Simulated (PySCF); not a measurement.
PySCF input for CH7AlGe, SMILES [CH3][AlH][GeH3], PBE/def2-TZVPD. Geometry: PBE-D3(BJ)/def2-SVP. The structure was generated by enumeration; whether it is a known compound was not checked.

```python
import numpy as np
from pyscf import gto, scf, dft, lo
from pyscf.data import radii
from pyscf.prop.polarizability import rks as pol

mol = gto.M(
    atom='''
    Al   -1.25846757    0.29739655   -0.43656965
    Ge    0.85330184   -0.64141419    0.48503195
    H     1.25334812   -1.97975346   -0.20642169
    H     2.08349105    0.30333875    0.35094087
    H     0.72961908   -0.98251618    2.00103318
    H    -2.58360506   -0.60927585   -0.36981988
    C    -1.36451160    2.09169408   -1.23446900
    H    -2.11582491    2.70959433   -0.69515819
    H    -1.72261144    2.02511000   -2.28540913
    H    -0.40292798    2.64243661   -1.23396798
    ''',
    basis='def2-TZVPD',
    charge=0,
    spin=0,
    max_memory=1600,
    verbose=4,
)
mf = dft.RKS(mol, xc='pbe').density_fit(auxbasis='def2-universal-jkfit')
mf.grids.level = 3
mf.conv_tol = 1e-10
mf.max_cycle = 100
mf.kernel()
mf.analyze()

# [left out here: the lines that compute and print the populations, bond orders, multipoles, ESP charges and polarizability]
```

It prints:

```
[...]
MO #136 energy= 1.42043943092164   occ= 0
MO #137 energy= 1.54348235843524   occ= 0
MO #138 energy= 1.67541360942096   occ= 0
MO #139 energy= 1.71890713804049   occ= 0
MO #140 energy= 1.74252468832658   occ= 0
MO #141 energy= 1.77035855957838   occ= 0
MO #142 energy= 1.80645488046179   occ= 0
MO #143 energy= 1.81168921663676   occ= 0
MO #144 energy= 1.8163386681896    occ= 0
MO #145 energy= 1.839152276372     occ= 0
MO #146 energy= 1.85874355729777   occ= 0
MO #147 energy= 1.88364538243511   occ= 0
MO #148 energy= 1.88688226216955   occ= 0
MO #149 energy= 1.9226925427814    occ= 0
MO #150 energy= 1.92795433448148   occ= 0
MO #151 energy= 2.05348331704035   occ= 0
MO #152 energy= 2.07420805628662   occ= 0
MO #153 energy= 2.07533629147466   occ= 0
MO #154 energy= 2.10245535356053   occ= 0
MO #155 energy= 2.23740038704387   occ= 0
MO #156 energy= 2.25753295622631   occ= 0
MO #157 energy= 2.27961600982474   occ= 0
MO #158 energy= 2.35403264596144   occ= 0
MO #159 energy= 2.40278958616073   occ= 0
MO #160 energy= 2.42178504377286   occ= 0
MO #161 energy= 2.4264083801122    occ= 0
MO #162 energy= 2.42803964160641   occ= 0
MO #163 energy= 2.44359410011938   occ= 0
MO #164 energy= 2.49523653808684   occ= 0
MO #165 energy= 2.58057429143285   occ= 0
MO #166 energy= 2.61104057199046   occ= 0
MO #167 energy= 2.64117637408804   occ= 0
MO #168 energy= 2.6804770511432    occ= 0
MO #169 energy= 2.71532958907211   occ= 0
MO #170 energy= 2.75937221820509   occ= 0
MO #171 energy= 2.78872432661838   occ= 0
MO #172 energy= 2.83145988389773   occ= 0
MO #173 energy= 2.83925233392405   occ= 0
MO #174 energy= 2.85636331782307   occ= 0
MO #175 energy= 2.93269315533466   occ= 0
MO #176 energy= 2.95535900330003   occ= 0
MO #177 energy= 3.10983030713192   occ= 0
MO #178 energy= 3.11093055858348   occ= 0
MO #179 energy= 3.17256576466897   occ= 0
MO #180 energy= 3.17293696317744   occ= 0
MO #181 energy= 3.23475250781085   occ= 0
MO #182 energy= 3.26298454357882   occ= 0
MO #183 energy= 3.50458514781463   occ= 0
MO #184 energy= 3.53102946124981   occ= 0
MO #185 energy= 3.54527177486395   occ= 0
MO #186 energy= 4.18203237556343   occ= 0
MO #187 energy= 4.22768786424868   occ= 0
MO #188 energy= 4.22897134724379   occ= 0
MO #189 energy= 4.31929851093806   occ= 0
MO #190 energy= 4.32724772700926   occ= 0
MO #191 energy= 4.37368806425028   occ= 0
MO #192 energy= 5.48751333389562   occ= 0
MO #193 energy= 7.59615571614053   occ= 0
MO #194 energy= 9.18197090563556   occ= 0
MO #195 energy= 9.32751398075256   occ= 0
MO #196 energy= 9.46595575376167   occ= 0
MO #197 energy= 22.0093261893465   occ= 0
 ** Mulliken pop on meta-lowdin orthogonal AOs  **
 ** Mulliken pop  **
pop of  0 Al 1s           1.99997
pop of  0 Al 2s           1.99950
pop of  0 Al 3s           1.02463
pop of  0 Al 4s           0.00365
pop of  0 Al 5s           0.00021
pop of  0 Al 6s           0.00033
pop of  0 Al 2px          1.99972
pop of  0 Al 2py          1.99973
pop of  0 Al 2pz          1.99964
pop of  0 Al 3px          0.69131
pop of  0 Al 3py          0.54011
pop of  0 Al 3pz          0.17861
pop of  0 Al 4px          0.00641
pop of  0 Al 4py          0.00600
pop of  0 Al 4pz          0.00231
pop of  0 Al 5px          0.00054
pop of  0 Al 5py          0.00040
pop of  0 Al 5pz          0.00023
pop of  0 Al 6px          0.00015
pop of  0 Al 6py          0.00024
pop of  0 Al 6pz          0.00011
pop of  0 Al 3dxy         0.00440
pop of  0 Al 3dyz         0.00125
pop of  0 Al 3dz^2        0.00134
pop of  0 Al 3dxz         0.00133
pop of  0 Al 3dx2-y2      0.00330
pop of  0 Al 4dxy         0.00091
pop of  0 Al 4dyz         0.00015
pop of  0 Al 4dz^2        0.00014
pop of  0 Al 4dxz         0.00017
pop of  0 Al 4dx2-y2      0.00036
pop of  0 Al 5dxy         0.00134
pop of  0 Al 5dyz         0.00038
pop of  0 Al 5dz^2        0.00036
pop of  0 Al 5dxz         0.00041
pop of  0 Al 5dx2-y2      0.00064
pop of  0 Al 4f-3         0.00065
pop of  0 Al 4f-2         0.00014
pop of  0 Al 4f-1         0.00005
pop of  0 Al 4f+0         0.00005
pop of  0 Al 4f+1         0.00009
pop of  0 Al 4f+2         0.00021
pop of  0 Al 4f+3         0.00011
pop of  1 Ge 1s           1.99998
pop of  1 Ge 2s           1.99965
pop of  1 Ge 3s           1.99892
pop of  1 Ge 4s           1.22457
pop of  1 Ge 5s           0.00237
pop of  1 Ge 6s           0.00154
pop of  1 Ge 7s           0.00058
pop of  1 Ge 2px          1.99995
pop of  1 Ge 2py          1.99995
pop of  1 Ge 2pz          1.99995
pop of  1 Ge 3px          1.99981
pop of  1 Ge 3py          1.99981
pop of  1 Ge 3pz          1.99981
pop of  1 Ge 4px          0.99145
pop of  1 Ge 4py          0.91133
pop of  1 Ge 4pz          0.91235
pop of  1 Ge 5px          0.00352
pop of  1 Ge 5py          0.00423
pop of  1 Ge 5pz          0.00378
pop of  1 Ge 6px          0.00012
pop of  1 Ge 6py          0.00012
pop of  1 Ge 6pz          0.00008
pop of  1 Ge 3dxy         1.99862
pop of  1 Ge 3dyz         1.99878
pop of  1 Ge 3dz^2        1.99850
pop of  1 Ge 3dxz         1.99897
pop of  1 Ge 3dx2-y2      1.99883
pop of  1 Ge 4dxy         0.00210
pop of  1 Ge 4dyz         0.00155
pop of  1 Ge 4dz^2        0.00215
pop of  1 Ge 4dxz         0.00098
pop of  1 Ge 4dx2-y2      0.00135
pop of  1 Ge 5dxy         0.00106
pop of  1 Ge 5dyz         0.00064
pop of  1 Ge 5dz^2        0.00055
pop of  1 Ge 5dxz         0.00087
pop of  1 Ge 5dx2-y2      0.00087
pop of  1 Ge 6dxy         0.00048
pop of  1 Ge 6dyz         0.00025
pop of  1 Ge 6dz^2        0.00045
pop of  1 Ge 6dxz         0.00018
pop of  1 Ge 6dx2-y2      0.00043
pop of  1 Ge 7dxy         0.00014
pop of  1 Ge 7dyz         0.00010
pop of  1 Ge 7dz^2        0.00008
pop of  1 Ge 7dxz         0.00008
pop of  1 Ge 7dx2-y2      0.00019
pop of  1 Ge 4f-3         0.00062
pop of  1 Ge 4f-2         0.00011
pop of  1 Ge 4f-1         0.00019
pop of  1 Ge 4f+0         0.00061
pop of  1 Ge 4f+1         0.00009
pop of  1 Ge 4f+2         0.00004
pop of  1 Ge 4f+3         0.00021
pop of  2 H 1s            1.02240
pop of  2 H 2s            0.00244
pop of  2 H 3s            0.00035
pop of  2 H 2px           0.00023
pop of  2 H 2py           0.00100
pop of  2 H 2pz           0.00028
pop of  2 H 3px           0.00058
pop of  2 H 3py           0.00032
pop of  2 H 3pz           0.00054
pop of  3 H 1s            1.03015
pop of  3 H 2s            0.00247
pop of  3 H 3s            0.00035
pop of  3 H 2px           0.00091
pop of  3 H 2py           0.00050
pop of  3 H 2pz           0.00014
pop of  3 H 3px           0.00033
pop of  3 H 3py           0.00067
pop of  3 H 3pz           0.00059
pop of  4 H 1s            1.02228
pop of  4 H 2s            0.00243
pop of  4 H 3s            0.00036
pop of  4 H 2px           0.00012
pop of  4 H 2py           0.00020
pop of  4 H 2pz           0.00119
pop of  4 H 3px           0.00067
pop of  4 H 3py           0.00048
pop of  4 H 3pz           0.00027
pop of  5 H 1s            1.12521
pop of  5 H 2s            0.00100
pop of  5 H 3s            0.00060
pop of  5 H 2px           0.00137
pop of  5 H 2py           0.00085
pop of  5 H 2pz           0.00010
pop of  5 H 3px           0.00034
pop of  5 H 3py           0.00070
pop of  5 H 3pz           0.00022
pop of  6 C 1s            1.99985
pop of  6 C 2s            1.09624
pop of  6 C 3s            0.00117
pop of  6 C 4s            0.00310
pop of  6 C 5s            0.00051
pop of  6 C 6s            0.00013
pop of  6 C 2px           1.12682
pop of  6 C 2py           1.25569
pop of  6 C 2pz           1.14547
pop of  6 C 3px           0.00122
pop of  6 C 3py           0.00150
pop of  6 C 3pz           0.00061
pop of  6 C 4px           0.00032
pop of  6 C 4py           0.00006
pop of  6 C 4pz           0.00003
pop of  6 C 3dxy          0.00039
pop of  6 C 3dyz          0.00017
pop of  6 C 3dz^2         0.00038
pop of  6 C 3dxz          0.00049
pop of  6 C 3dx2-y2       0.00035
pop of  6 C 4dxy          0.00072
pop of  6 C 4dyz          0.00020
pop of  6 C 4dz^2         0.00042
pop of  6 C 4dxz          0.00016
pop of  6 C 4dx2-y2       0.00013
pop of  6 C 5dxy          0.00006
pop of  6 C 5dyz          0.00006
pop of  6 C 5dz^2         0.00005
pop of  6 C 5dxz          0.00006
pop of  6 C 5dx2-y2       0.00011
pop of  6 C 4f-3          0.00065
pop of  6 C 4f-2          0.00017
pop of  6 C 4f-1          0.00003
pop of  6 C 4f+0          0.00047
pop of  6 C 4f+1          0.00041
pop of  6 C 4f+2          0.00005
pop of  6 C 4f+3          0.00001
pop of  7 H 1s            0.85866
pop of  7 H 2s            0.00289
pop of  7 H 3s            0.00203
pop of  7 H 2px           0.00033
pop of  7 H 2py           0.00066
pop of  7 H 2pz           0.00016
pop of  7 H 3px           0.00043
pop of  7 H 3py           0.00023
pop of  7 H 3pz           0.00017
pop of  8 H 1s            0.85863
pop of  8 H 2s            0.00289
pop of  8 H 3s            0.00203
pop of  8 H 2px           0.00017
pop of  8 H 2py           0.00042
pop of  8 H 2pz           0.00058
pop of  8 H 3px           0.00045
pop of  8 H 3py           0.00025
pop of  8 H 3pz           0.00012
pop of  9 H 1s            0.86523
pop of  9 H 2s            0.00320
pop of  9 H 3s            0.00213
pop of  9 H 2px           0.00044
pop of  9 H 2py           0.00053
pop of  9 H 2pz           0.00008
pop of  9 H 3px           0.00034
pop of  9 H 3py           0.00031
pop of  9 H 3pz           0.00025
 [note: PySCF takes these on meta-Lowdin orbitals]
 ** Mulliken atomic charges  **
charge of    0Al =      0.52841
charge of    1Ge =     -0.06396
charge of    2H =     -0.02813
charge of    3H =     -0.03609
charge of    4H =     -0.02800
charge of    5H =     -0.13038
charge of    6C =     -0.63824
charge of    7H =      0.13444
charge of    8H =      0.13447
charge of    9H =      0.12750
Dipole moment(X, Y, Z, Debye): -0.54273,  0.97030, -0.55399
Mulliken charges [ 0.3133 -0.2892  0.0509  0.0651  0.0504 -0.0805 -0.7484  0.2063  0.206
  0.2261] spin [0. 0. 0. 0. 0. 0. 0. 0. 0. 0.]
lowdin charges [ 0.4009  0.5233 -0.1677 -0.1633 -0.1678 -0.137  -0.2936  0.002   0.002
  0.0013] spin [0. 0. 0. 0. 0. 0. 0. 0. 0. 0.]
meta_lowdin charges [ 0.5284 -0.064  -0.0281 -0.0361 -0.028  -0.1304 -0.6382  0.1344  0.1345
  0.1275] spin [0. 0. 0. 0. 0. 0. 0. 0. 0. 0.]
IAO charges [ 0.6873 -0.0266 -0.0499 -0.058  -0.0498 -0.1859 -0.7981  0.1626  0.1626
  0.1559] spin [0. 0. 0. 0. 0. 0. 0. 0. 0. 0.]
bond order Al1-Ge2: Mayer 0.872, Wiberg (Lowdin) 0.973
bond order Al1-H3: Mayer 0.033, Wiberg (Lowdin) 0.170
bond order Ge2-H3: Mayer 0.928, Wiberg (Lowdin) 0.980
bond order Al1-H4: Mayer 0.031, Wiberg (Lowdin) 0.165
bond order Ge2-H4: Mayer 0.936, Wiberg (Lowdin) 0.982
bond order H3-H4: Mayer 0.015, Wiberg (Lowdin) 0.138
bond order Al1-H5: Mayer 0.034, Wiberg (Lowdin) 0.171
bond order Ge2-H5: Mayer 0.926, Wiberg (Lowdin) 0.980
bond order H3-H5: Mayer 0.016, Wiberg (Lowdin) 0.140
bond order H4-H5: Mayer 0.015, Wiberg (Lowdin) 0.138
bond order Al1-H6: Mayer 0.903, Wiberg (Lowdin) 0.893
bond order Ge2-H6: Mayer 0.043, Wiberg (Lowdin) 0.136
bond order Al1-C7: Mayer 0.961, Wiberg (Lowdin) 1.076
bond order Ge2-C7: Mayer 0.072, Wiberg (Lowdin) 0.154
bond order H6-C7: Mayer 0.044, Wiberg (Lowdin) 0.154
bond order Al1-H8: Mayer 0.066, Wiberg (Lowdin) 0.172
bond order C7-H8: Mayer 0.982, Wiberg (Lowdin) 0.980
bond order Al1-H9: Mayer 0.066, Wiberg (Lowdin) 0.172
bond order C7-H9: Mayer 0.982, Wiberg (Lowdin) 0.980
bond order H8-H9: Mayer 0.046, Wiberg (Lowdin) 0.140
bond order Al1-H10: Mayer 0.067, Wiberg (Lowdin) 0.164
bond order C7-H10: Mayer 0.967, Wiberg (Lowdin) 0.985
bond order H8-H10: Mayer 0.035, Wiberg (Lowdin) 0.136
bond order H9-H10: Mayer 0.035, Wiberg (Lowdin) 0.136
dipole / D [-0.5427  0.9703 -0.554 ] traceless quadrupole (Buckingham) / D A [[-3.8547 -1.6903 -1.5862]
 [-1.6903 -0.4377  2.1962]
 [-1.5862  2.1962  4.2924]]
ESP charges [ 0.8194 -0.3091  0.014   0.0159  0.0126 -0.2966 -0.6857  0.1467  0.145
  0.1377]
Isotropic polarizability 85.4586603253
Polarizability anisotropy 15.1501422862
 [note: both in bohr^3. This printed anisotropy uses only the diagonal elements of the tensor, so it depends on the molecule's orientation; the off-diagonal elements here (xy -9.56, xz 10.02, yz -10.32) make the true anisotropy much larger]
```

The run converged.
